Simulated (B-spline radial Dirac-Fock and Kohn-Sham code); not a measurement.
Binding energies of Am⁴⁴⁺

System: Am⁴⁴⁺ in the configuration [Kr] 4d10 4f5; nuclear rms radius 5.9048 fm (A = 243).

Input of the calculation (task.json; shells as n, l, electrons):

```json
{"items": [{
  "Z": 95,
  "q": 44,
  "cfg": [[1, 0, 2], [2, 0, 2], [2, 1, 6], [3, 0, 2], [3, 1, 6], [3, 2, 10], [4, 0, 2], [4, 1, 6], [4, 2, 10], [4, 3, 5]],
  "A": 243,
  "rrms": 5.9048,
  "do": ["binding"]
}]}
```

Run with: `python xray_run.py task.json out`

Method: Dirac-Fock (average of configuration) total-energy differences with a finite nucleus, the Breit interaction including its frequency dependence, and self-energy and vacuum-polarisation corrections. Computed with a B-spline atomic structure program. Electron correlation is not included. Energies are counted from the vacuum level.

All terms are in eV, carry their sign (relaxation lowers the binding energy) and add up to the binding energy; ⟨r⟩ is the mean radius of the orbital in the initial state.

| subshell | −ε (Koopmans) | relaxation | Gaunt | retardation | self-energy | vacuum polarisation | binding energy | ⟨r⟩ (bohr) |
| --- | --- | --- | --- | --- | --- | --- | --- | --- |
| K (1s) | 127795.5 | -80.54 | -595.22 | 57.78 | -389.49 | 101.93 | 126890.0 | 0.013 |
| L1 (2s) | 25878.9 | -38.17 | -74.86 | 5.99 | -65.17 | 16.52 | 25723.2 | 0.054 |
| L2 (2p1/2) | 25024.3 | -44.08 | -125.21 | 11.77 | -6.82 | 2.19 | 24862.1 | 0.043 |
| L3 (2p3/2) | 20523.7 | -37.54 | -78.58 | 18.97 | -6.10 | -0.47 | 20420.0 | 0.054 |
| M1 (3s) | 8054.0 | -13.83 | -15.98 | 1.34 | -15.51 | 3.94 | 8014.0 | 0.139 |
| M2 (3p1/2) | 7667.8 | -15.21 | -26.05 | 2.03 | -2.07 | 0.59 | 7627.1 | 0.131 |
| M3 (3p3/2) | 6600.0 | -12.54 | -16.17 | 4.03 | -1.71 | -0.14 | 6573.4 | 0.149 |
| M4 (3d3/2) | 6001.2 | -15.48 | -11.93 | 1.17 | 0.89 | -0.16 | 5975.6 | 0.129 |
| M5 (3d5/2) | 5789.8 | -14.55 | -8.64 | 1.28 | 0.36 | -0.15 | 5768.1 | 0.134 |
| N1 (4s) | 3347.4 | -2.67 | -4.78 | 0.47 | -4.63 | 1.18 | 3337.0 | 0.292 |
| N2 (4p1/2) | 3169.8 | -2.85 | -7.52 | 0.64 | -0.60 | 0.18 | 3159.6 | 0.288 |
| N3 (4p3/2) | 2850.8 | -2.19 | -4.58 | 1.23 | -0.51 | -0.04 | 2844.7 | 0.318 |
| N4 (4d3/2) | 2570.1 | -2.49 | -3.14 | 0.36 | 0.24 | -0.05 | 2565.0 | 0.308 |
| N5 (4d5/2) | 2508.7 | -2.26 | -2.22 | 0.41 | 0.09 | -0.04 | 2504.6 | 0.317 |
| N6,7 (4f) | 2168.5 | -2.81 | -0.63 | 0.11 | 0.19 | -0.03 | 2165.3 | 0.294 |

For the deepest level, K (1s), the Breit terms make up -0.424 % of the binding energy, QED -0.227 % and orbital relaxation -0.063 %.

Spin-orbit splittings: 2p 4442.1 eV, 3p 1053.7 eV, 3d 207.5 eV, 4p 314.9 eV, 4d 60.36 eV.

Going to the tabulated ground configuration of the next ion removes an electron from N6,7 (4f), computed at 2165.3 eV. NIST lists 2160 ± 110 eV as the ionisation energy of this species (theoretical), -5.29 eV from the computed value, within the stated uncertainty.
